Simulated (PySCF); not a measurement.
Members of one series of related molecules.

All values: B3LYP/def2-SVPD (PySCF) at GFN2-xTB geometries, gas phase, one conformer each. Core orbitals are frozen in the response; Δα² is half the sum of the squared differences of the principal polarisabilities.

Question: Rank by mean static polarisability, lowest first.
A. `COc1cccpc1`
B. `c1cc(C#C)cpc1`
C. `COC1=CC=PC=C1`
D. `FC1=CC=PC=C1`
E. `CC(=O)c1ccpcc1`

Answer: D (11.98 Å³), A (14.76 Å³), C (15.00 Å³), B (15.93 Å³), E (16.44 Å³).

Question: Rank by HOMO–LUMO gap, lowest first.
A. `c1cc(OC)ccp1`
B. `FC1=CC=PC=C1`
C. `CC(=O)c1ccpcc1`

Answer: C (4.66 eV), A (4.95 eV), B (5.24 eV).

Question: Rank by dipole moment, lowest first.
A. `C#CC1=CC=CP=C1`
B. `Fc1ccpcc1`
C. `[CH3:1][C:2](=[O:3])[c:4]1[cH:5][cH:6][p:7][cH:8][cH:9]1` with C1–C2–C4–C5 2°
D. `[CH3:1][O:2][c:3]1[cH:4][cH:5][p:6][cH:7][cH:8]1` with C1–O2–C3–C4 180°
E. `Fc1cccpc1`

Answer: B (0.00 D), A (1.33 D), E (1.54 D), C (2.48 D), D (2.70 D).

All values together:

| SMILES | formula | μ (D) | HOMO (eV) | LUMO (eV) | α (Å³) | Δα (Å³) | electrons | α per electron (Å³) |
| --- | --- | --- | --- | --- | --- | --- | --- | --- |
| C#Cc1cccpc1 | C7H5P | 1.33 | -6.90 | -1.88 | 15.93 | 12.32 | 62 | 0.257 |
| COc1cccpc1 | C6H7OP | 1.49 | -6.49 | -1.56 | 14.76 | 8.59 | 66 | 0.224 |
| COc1ccpcc1 | C6H7OP | 2.70 | -6.23 | -1.28 | 15.00 | 9.92 | 66 | 0.227 |
| Fc1cccpc1 | C5H4FP | 1.54 | -7.17 | -1.92 | 11.93 | 6.87 | 58 | 0.206 |
| CC(=O)c1ccpcc1 | C7H7OP | 2.48 | -7.26 | -2.60 | 16.44 | 11.52 | 72 | 0.228 |
| Fc1ccpcc1 | C5H4FP | 0.00 | -6.94 | -1.70 | 11.98 | 7.06 | 58 | 0.207 |

Conformers: `[CH3:1][O:2][c:3]1[cH:4][cH:5][cH:6][p:7][cH:8]1` with C1–O2–C3–C4 180°; `[CH3:1][O:2][c:3]1[cH:4][cH:5][p:6][cH:7][cH:8]1` with C1–O2–C3–C4 180°; `[CH3:1][C:2](=[O:3])[c:4]1[cH:5][cH:6][p:7][cH:8][cH:9]1` with C1–C2–C4–C5 2°.

Question: How closely does the mean polarisability follow the number of electrons in this set?

Answer: The correlation coefficient is 0.84; α per electron runs from 0.206 to 0.257 Å³.

Run times: 6 timed runs behind this (TDDFT B3LYP/def2-SVPD; inputs of 11 to 16 atoms) took 24 to 88 s of wall time each (median 42 s), on one thread of various Arm Neoverse and Intel Xeon processors (where recorded). Some hosts were shared with other jobs, which can slow a run.
